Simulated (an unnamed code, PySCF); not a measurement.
B3LYP/LANL2DZ with its ECPs against CCSD(T) for [LaF2]+. Each level is taken at its own relaxed geometries (PySCF for B3LYP/LANL2DZ with its ECPs; the unnamed code for the rest; where no basis is named, def2-TZVP with def2 ECPs; correlated levels with the program's default frozen cores; DFT functionals carry a dispersion term only where D3 is named; B3LYP without a tag has the VWN-RPA local term).

The structure compared is the lowest at CCSD(T) among those that both levels reach and that pass the checks made (modes over 15 cm⁻¹, clear bonding, no singlet with degenerate open orbitals and, where defined, T1 under 0.022 for singlets or 0.03 for open shells and <S²> within 0.1 of the pure value). Its geometry at CCSD(T):

```xyz
3

La     0.6519     0.4280     0.1035
F     -0.8503     0.8736    -1.2467
F      0.1983    -1.3016     1.1432
```
Charge +1, spin multiplicity 1.

```
quantity                                              B3LYP/LANL2DZ with its ECPs  r2SCANh  CAM-B3LYP    MP2  CCSD(T)  B3LYP/LANL2DZ with its ECPs − CCSD(T)
----------------------------------------------------  ---------------------------  -------  ---------  -----  -------  -------------------------------------
mean F–La bond of the singlet (Å)                                           2.113    2.056      2.062  2.066    2.068                                 +0.044
highest mode of the singlet (cm⁻¹)                                            617      621        616    612      609                                     +8
harmonic zero-point energy of the singlet (kcal/mol)                         1.94     1.93       1.92   1.90     1.90                                  +0.05
```

Singlets are restricted at B3LYP/LANL2DZ with its ECPs, MP2, CCSD(T). Singlets are unrestricted at r2SCANh, CAM-B3LYP. CCSD(T) started from a stationary point reached with r2SCANh/def2-TZVP with def2 ECPs; MP2 started from a stationary point reached with r2SCANh/def2-TZVP with def2 ECPs. Only some starts were tried; other isomers or loose complexes may lie lower. Multiplicity 3 is left out (unconverged or unlike at the two levels, or too high above the lowest end found). Modes are matched by rank, not by symmetry. 

CCSD(T) is a level with limits of its own, so these are differences from it and not errors. Differences are taken before rounding.
Like structures have the same bonds, angles within 12° and torsions within 30°; open shells and d-metal species must also agree within 0.045 Å and 12 % in the top mode, and such a diatomic may not be both longer by over 0.015 Å and stiffer by over 3 % at one level, to screen out the grossest mismatches of electronic state.
Spin–orbit coupling is left out, which matters for heavy atoms.
CCSD(T): Frozen orbitals beyond the core potentials: 2.
Bonds are judged by distance (1.2 times the sum of covalent radii, 1.32 for bridging hydrogen, 1.5 where pieces are held stiffly; atoms across a flat four-ring of two O, N, S or halogen bridges, and doubly bridged s-block atoms, are not joined).
